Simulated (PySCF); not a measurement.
These 5 structures share the formula C4H10BNO. The calculation used PBE0-D3(BJ)/def2-SVP geometry optimisation, gas phase (PySCF 2.14.0). Energies are electronic, without zero-point or thermal terms, for one conformer each. No frequencies were run at this level. Point groups hold within 0.08 Å.

Question: Order them by energy at this level, lowest first, and give relative energies in kcal/mol.
A. `[CH3:1][B:2]([CH3:3])[N:4]([CH3:5])[CH:6]=[O:7]` with B2–N4–C6–O7 180°
B. `[CH3:1][C:2]#[N+:3][BH2-:4][CH2:5][O:6][CH3:7]` with N3–B4–C5–O6 -53°, B4–C5–O6–C7 -177°
C. `[CH2:1]=[CH:2][CH2:3][O:4][BH:5][NH:6][CH3:7]` with C1–C2–C3–O4 -127°, C2–C3–O4–B5 -99°, C3–O4–B5–N6 175°, O4–B5–N6–C7 -1°
D. `[CH3:1][B:2]([CH3:3])[NH:4][C:5]([CH3:6])=[O:7]` with B2–N4–C5–C6 180°
E. `[CH2:1]=[C:2]([CH3:3])[CH2:4][O:5][BH:6][NH2:7]` with C1–C2–C4–O5 -131°, C2–C4–O5–B6 -173°, C4–O5–B6–N7 0°

Answer: D (0.0), A (11.0), E (12.7), C (21.9), B (79.6).

As drawn, the lowest has an N–H bond, which the highest lacks. Neighbours under 2.5 kcal/mol apart (CB(C)N(C)C=O and C=C(C)COBN) can change places with a better method, another conformer or zero-point energy.

| SMILES | E (Eh) | E rel (kcal/mol) | dipole (D) | point group | A, B, C (MHz) |
| --- | --- | --- | --- | --- | --- |
| CB(C)NC(C)=O | -312.76304 | 0.0 | 3.29 | near Cs | 4625, 1659, 1249 |
| CB(C)N(C)C=O | -312.74551 | 11.0 | 2.65 | – | 3999, 1924, 1331 |
| C=C(C)COBN | -312.74280 | 12.7 | 2.52 | C1 | 6202, 1321, 1177 |
| C=CCOBNC | -312.72820 | 21.9 | 0.63 | C1 | 7399, 1069, 1015 |
| CC#[N+][BH2-]COC | -312.63622 | 79.6 | 6.48 | C1 | 4378, 1312, 1056 |

Run times: 5 timed runs behind this (PBE0-D3(BJ)/def2-SVP geometry optimisation; inputs of 17 atoms) took 81 s to 5 min of wall time each (median 2 min), on one thread of Arm Neoverse N1 or Intel Xeon at 2.5 GHz (where recorded). Some hosts were shared, so the times are rough.
